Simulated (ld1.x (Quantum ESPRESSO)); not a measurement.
# Pseudopotential generation for Cu (Z = 29): ultrasoft, PBE, scalar-relativistic.

copper (Cu), ultrasoft, made with ld1.x (Quantum ESPRESSO) 7.5 (PBE, scalar-relativistic). Core [Ne], reference 3s2 3p6 3d10 4s0.5 4p0 (charge +0.5). Waves: 3s (bound): rcut 1.10, rcutus 1.35 bohr; 4s (bound): rcut 1.10, rcutus 1.35 bohr; 3p (bound): rcut 1.05, rcutus 1.20 bohr; 4p (bound, empty): rcut 1.05, rcutus 1.20 bohr; 3d (bound): rcut 1.00, rcutus 1.30 bohr; 3d channel at 0.65 Ry: rcut 1.00, rcutus 1.30 bohr. Local part: all-electron potential smoothed inside 0.95 bohr (lloc = -1). Core correction: none. Augmentation charge: PSQ, inside the norm-conserving radii.

All-electron outer shells of the reference configuration (PBE, scalar-relativistic, ld1.x):

```csv
shell,level (eV),outermost node (bohr),outermost maximum (bohr)
2p,-920.96,–,0.16
3s,-118.78,0.29,0.61
3p,-76.24,0.26,0.62
3d,-9.13,–,0.60
4s,-8.10,0.89,2.19
4p,-3.42,0.97,3.10
```

(1) Is the overlap operator S = 1 + Σ q|β⟩⟨β| positive definite (Bessel basis up to 400 Ry)?

Answers

(1) No: its lowest eigenvalue is -3.901, in the p channel, so the generalised eigenproblem breaks down once the basis is large enough.

Its largest configuration-test error is -82 meV (3s1 3p6 3d10 4s1 4p0). 1 of 7 tests not solved or not reliable. Not counted: 3s2 3p6 3d7 4s0 4p0 (solver errors, printed error -4791 eV).

The ghost test of this file was not conclusive. Its overlap operator is not positive definite in a basis up to 400 Ry (lowest eigenvalue s -0.02, p -3.90), so the file is unfit for use: the generalised eigenproblem breaks down once the basis is large enough, and its test numbers describe a broken file.

Run time: the run behind this took 3.4 s of wall time on one thread (processor not recorded).
